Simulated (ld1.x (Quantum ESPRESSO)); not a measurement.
Cutoff test, manganese (Mn), TM

ld1.x (Quantum ESPRESSO) 7.5 input, shortened:

```
&input
   title='Mn', zed=25., rel=1, dft='PBE', iswitch=3,
   config='[Ar] 3d5 4s1.5 4p0.5'
 /
 &inputp
   pseudotype=2, tm=.true., lloc=0,
   nlcc=.true., new_core_ps=.true.
 /
3
3P  2  1   6.00   0.00  1.00  1.00  0.0
3D  3  2   5.00   0.00  1.75  1.75  0.0
3S  1  0   2.00   0.00  1.30  1.30  0.0
 &test
   configts(1)='3s2 3p6 3d5 4s1.5 4p0.5'
 /
```

Occupied shells without a wave of their own: 4p, 4s. They enter only through the test configuration that unscreens the potential, and ld1.x also counts them in the model core charge.

The pseudo-atom Hamiltonian at the reference potential is diagonalised in spherical Bessel functions j_l(qr) that vanish at 20 bohr, with q² up to the cutoff. All-electron valence levels (Ry): 3p -4.0749, 4p -0.1302, 3d -0.5577, 3s -6.3742, 4s -0.4139.

**Question.** How do the lowest levels (Ry) of each channel move with the cutoff, and are there ghosts?

**Answer.**

| cutoff (Ry) | p #1 | p #2 | p #3 | d #1 | d #2 | s #1 | s #2 | f #1 | Σ f·Δε (mRy) |
| --- | --- | --- | --- | --- | --- | --- | --- | --- | --- |
| 8 | -1.7593 | -0.0481 | 0.0540 | 0.0333 | 0.1094 | -5.9006 | -0.3591 | 0.0938 | 17988.4 |
| 12 | -2.5300 | -0.0710 | 0.0432 | 0.0318 | 0.1044 | -6.2334 | -0.4187 | 0.0938 | 12590.4 |
| 21 | -3.5215 | -0.1048 | 0.0327 | 0.0234 | 0.0831 | -6.2948 | -0.4536 | 0.0938 | 6407.2 |
| 30 | -3.9195 | -0.1238 | 0.0283 | -0.0372 | 0.0511 | -6.3153 | -0.4549 | 0.0938 | 3663.8 |
| 40 | -4.0381 | -0.1320 | 0.0267 | -0.2809 | 0.0412 | -6.3549 | -0.4558 | 0.0938 | 1649.2 |
| 50 | -4.0670 | -0.1348 | 0.0261 | -0.4597 | 0.0396 | -6.3692 | -0.4572 | 0.0938 | 549.9 |
| 70 | -4.0696 | -0.1352 | 0.0260 | -0.5513 | 0.0390 | -6.3712 | -0.4580 | 0.0938 | 70.6 |
| 90 | -4.0721 | -0.1354 | 0.0260 | -0.5573 | 0.0390 | -6.3729 | -0.4581 | 0.0938 | 21.9 |
| 110 | -4.0743 | -0.1356 | 0.0260 | -0.5574 | 0.0390 | -6.3740 | -0.4581 | 0.0938 | 5.8 |
| 160 | -4.0749 | -0.1357 | 0.0259 | -0.5576 | 0.0390 | -6.3742 | -0.4582 | 0.0938 | 0.9 |
| 200 | -4.0750 | -0.1357 | 0.0259 | -0.5576 | 0.0390 | -6.3742 | -0.4582 | 0.0938 | 0.2 |
| 400 | -4.0750 | -0.1357 | 0.0259 | -0.5576 | 0.0390 | -6.3742 | -0.4582 | 0.0938 | 0.0 |

Result: no extra level below or beside the all-electron valence levels (p, d, s, f tested); 10 mRy is reached at 110 Ry and 1 mRy at 160 Ry.

The potential misses its own reference levels by up to 0.6 eV. ld1.x takes every shell without a wave as core, so the model core holds the 4p, 4s electrons as well and exchange and correlation see them twice. This cancels in the reference configuration, but the file is broken for other ones, and its errors say nothing about a proper core correction. Its largest configuration-test error is -4009 meV.

Timing: the calculation behind this took 2 s of wall time on one thread (processor not recorded).
